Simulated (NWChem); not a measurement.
```
                  SMILES   formula       geometry optimised at
-  ---------------------  --------  --------------------------
A            [F][Ba][Cl]     BaClF               PBE0/def2-SVP
B  [F][Zn]1<-[NH]=C[NH]1  CH3FN2Zn  B3LYP/6-31G* (spherical d)
C  [Zr](=[NH])([Cl])[OH]  ZrNH2OCl               PBE0/def2-SVP
D            [F][Ba][SH]     BaHSF               PBE0/def2-SVP
```

Problem. Rank by dipole moment, lowest first, as NWChem gives it at B3PW91/def2-SVP; def2 core potentials past Kr. Flexible species stand in one conformer each, which need not be the lowest.

Solution. C (3.69 D), B (4.96 D), A (7.45 D), D (8.39 D)
